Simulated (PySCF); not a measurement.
FH₃O₂SeSi, SMILES O[Si]([SeH])(F)O. Atoms are numbered in the order given.

```xyz
8

O     -1.6042    -1.2071     0.6087
Si    -0.8333     0.0711    -0.0716
O     -1.4681     1.4246     0.6251
F     -1.1019     0.1278    -1.6714
Se     1.4142    -0.1503     0.1786
H     -2.4932    -1.0335     0.9449
H     -1.0461     2.2701     0.4319
H      1.6186    -0.0124    -1.2753
```
Charge 0, spin multiplicity 1.

Geometry: B3LYP-D3(BJ)/def2-SVP. This is a generated structure with no PubChem entry under its InChIKey; it may be hypothetical. The values are those of a single conformer.

Method: M06-2X/def2-TZVP (PySCF).

Atomic charges (e):

```csv
atom,meta-Löwdin,Löwdin,IAO,Mulliken
O1,-0.76,-0.10,-0.81,…
Si2,1.46,-0.36,1.58,…
O3,-0.77,-0.11,-0.82,…
F4,-0.52,-0.01,-0.55,…
Se5,-0.24,0.13,-0.25,-0.31
H6,0.37,0.19,0.38,0.35
H7,0.37,0.19,0.38,0.35
H8,0.09,0.06,0.07,0.16
```

### Question
Complete the blanks. (The exact figures need the calculation; the answer reports its results.)

### Answer

- O1, Mulliken: -0.53
- Si2, Mulliken: 0.85
- O3, Mulliken: -0.54
- F4, Mulliken: -0.32

Computed Mayer and Wiberg (Löwdin basis) orders of the bonds:
| bond | Mayer | Wiberg |
|---|---|---|
| O1–Si2 | 1.24 | 1.70 |
| Si2–O3 | 1.19 | 1.68 |
| Si2–F4 | 1.07 | 1.66 |
| Si2–Se5 | 1.13 | 1.55 |
| O1–H6 | 0.86 | 1.00 |
| O3–H7 | 0.86 | 1.01 |
| Se5–H8 | 0.94 | 1.00 |
